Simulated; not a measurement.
Consider the ligand exchange at a B–C bond: `BCBF` + `OC(F)(F)F` → `FBOC(F)(F)F` + `BC`.

Gas-phase electronic energies from the program, PBE0-D4/def2-TZVP geometries. CCSD(T)/CBS is the MP2 limit (def2-TZVPP, def2-QZVPP) plus CCSD(T) − MP2 in def2-TZVPP, frozen cores. This one scheme is used for every species. Functionals use def2-TZVPP. Each species was taken in one conformer, which may not be the lowest.

CCSD(T)/CBS gives -105.4 kJ/mol.

(1) Another level gave -113.2 kJ/mol. Which?
A. LC-ωPBE/def2-TZVPP
B. revPBE-D4/def2-TZVPP
C. ωB97X-V/def2-TZVPP
D. BHLYP/def2-TZVPP

(2) What do rigid-rotor, harmonic-oscillator terms from PBE0-D4/def2-TZVP frequencies (298.15 K, 1 bar) make of the CCSD(T)/CBS value? (An estimate is asked.)

Largest T1 diagnostic among the species: 0.013.

## Answers

(1) D. BHLYP -113.2, ωB97X-V -105.4, revPBE-D4 -96.4, LC-ωPBE -101.2 kJ/mol.

(2) Computed: ΔZPE = -1.5 kJ/mol, ΔH = -106.1 kJ/mol, ΔS = -6 J/(mol·K), ΔG = -104.2 kJ/mol.

Leaving LDA and LC-ωPBE aside and taking each functional with its dispersion term where it has one, the values, not all of them listed here, spread over 16.8 kJ/mol, from BHLYP-D4 to revPBE-D4. LDA lies −3.3 kJ/mol from PBE without D4. In def2-TZVPP, CCSD(T) changes the Hartree–Fock value by +13.4 kJ/mol (the triples alone add +1.5 kJ/mol) and MP2 changes it by +14.5 kJ/mol.

CCSD(T)/CBS has its own doubt, a few kJ/mol and more with outer-core shells, so smaller differences from it don't rank the levels.

Wall-clock times of runs on species here (6 to 9 atoms): revPBE-D4/def2-TZVPP single point (4 runs), 1.2 to 1.8 s each; BHLYP-D4/def2-TZVPP single point (4 runs), 1.4 to 2.2 s each; MP2/def2-QZVPP single point (3 runs), 11 to 15 s each; PBE0-D4/def2-TZVP vibrational analysis (4 runs), 38 to 83 s each. They ran on 2 to 4 threads of Arm Neoverse V2 or Intel Xeon Platinum 8488C (where recorded). Some hosts were shared with other jobs. The program was a development build.
